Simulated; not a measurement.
The numbers below are computed, except where a source is named.
Ge+, configuration [Ar] 3d10 4s2 4p1. Level of theory: scalar-relativistic Kohn-Sham, r2SCAN, spin-unpolarised, spherical densities, finite nucleus; meta-GGA in the generalised Kohn-Sham scheme; Fermi nuclear charge, rms radius 4.0742 fm (a radial shooting solver on a logarithmic mesh with Libxc functionals).

Normalised radial functions P(r) = r R(r), r in bohr:

```
   r/bohr * 2p, o 3p, + 4p (the largest magnitude, 2.28, reaches the edge; | marks zero, & curves that meet)
 0.003103                             &
 0.003555                             &
 0.004072                             &
 0.004666                             &
 0.005345                             &
 0.006124                             &
 0.007073                             &*
 0.008103                             &*
 0.009284                             &*
  0.01064                             &*
  0.01219                             +&
  0.01396                             +o*
  0.01599                             +o*
  0.01832                             +o *
  0.02099                             +o  *
  0.02405                             + o  *
  0.02756                             |+o   *
  0.03157                             |+ o   *
  0.03617                             |+ o    *
  0.04144                             |+  o     *
  0.04748                             |+   o      *
  0.05439                             |+   o        *
  0.06232                             |+    o          *
   0.0714                             | +    o           *
   0.0818                             | +     o            *
  0.09371                             | +     o               *
   0.1074                             | +     o                *
    0.124                             | +     o                  *
   0.1421                             | +     o                  *
   0.1628                             |+    o                   *
   0.1865                             |+  o                    *
   0.2136                             + o                    *
   0.2448                            o+                   *
   0.2804                        o   +|               *
   0.3213                     o     + |           *
   0.3681                 o        +  |        *
   0.4217               o          +  |     *
   0.4831             o            +  |   *
   0.5535             o            +  | *
   0.6341              o            + |*
   0.7265               o            +*
   0.8323                  o          &
   0.9536                    o        * +
    1.093                      o      *  +
    1.252                         o   *    +
    1.434                          o  *     +
    1.643                           o *      +
    1.882                            o*       +
    2.174                             &       +
    2.491                             &       +
    2.853                             &      +
    3.269                             &     +
    3.745                             &   +
    4.291                             &  +
    4.916                             & +
    5.632                             &+
    6.453                             &+
    7.393                             &
     8.47                             &
```

2p: eigenvalue -1216.5 eV, 0 radial nodes, <r> = 0.184 bohr, 90 % of the charge inside 0.300 bohr. 3p: eigenvalue -128.03 eV, 1 radial node at r = 0.231 bohr, <r> = 0.646 bohr, 90 % of the charge inside 0.993 bohr. 4p: eigenvalue -11.236 eV, 2 radial nodes at r = 0.225, 0.817 bohr, <r> = 2.52 bohr, 90 % of the charge inside 3.83 bohr.

The calculation behind this needed 0.09 s of wall time on one thread (processor not recorded).
